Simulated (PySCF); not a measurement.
C2H7O, SMILES CC[OH2+], charge +1. Atoms are numbered in the order given.

```xyz
10

C     -0.3040    -1.2621     0.0000
C      0.6221    -0.0894     0.0000
O     -0.1738     1.2565     0.0000
H      0.3197    -2.1607     0.0000
H     -0.9270    -1.3001    -0.8944
H     -0.9270    -1.3001     0.8944
H      1.2304     0.0243     0.8925
H      1.2304     0.0243    -0.8925
H     -0.7223     1.3851    -0.7968
H     -0.7223     1.3851     0.7968
```
Charge +1, spin multiplicity 1.

Geometry: B3LYP-D3(BJ)/def2-TZVP. The isomer is the one that the SMILES or the coordinates give; other isomers of the formula were not compared.

The numbers are results of r2SCAN/def2-TZVPD run with PySCF, not measurements.

Mulliken values depend strongly on the basis, most of all with diffuse functions as here. Atomic charges (e):

```json
[
 {"atom": "C1", "Mulliken": "-0.75", "IAO": "-0.46", "meta-Löwdin": "-0.37"},
 {"atom": "C2", "Mulliken": "-0.04", "IAO": "-0.05", "meta-Löwdin": "0.02"},
 {"atom": "O3", "Mulliken": "-0.28", "IAO": "-0.37", "meta-Löwdin": "-0.32"},
 {"atom": "H4", "Mulliken": "0.22", "IAO": "0.22", "meta-Löwdin": "0.18"},
 {"atom": "H5", "Mulliken": "0.28", "IAO": "0.18", "meta-Löwdin": "0.15"},
 {"atom": "H6", "Mulliken": "0.28", "IAO": "0.18", "meta-Löwdin": "0.15"},
 {"atom": "H7", "Mulliken": "0.24", "IAO": "0.21", "meta-Löwdin": "0.17"},
 {"atom": "H8", "Mulliken": "0.24", "IAO": "0.21", "meta-Löwdin": "0.17"},
 {"atom": "H9", "Mulliken": "0.41", "IAO": "0.44", "meta-Löwdin": "0.42"},
 {"atom": "H10", "Mulliken": "0.41", "IAO": "0.44", "meta-Löwdin": "0.42"}
]
```
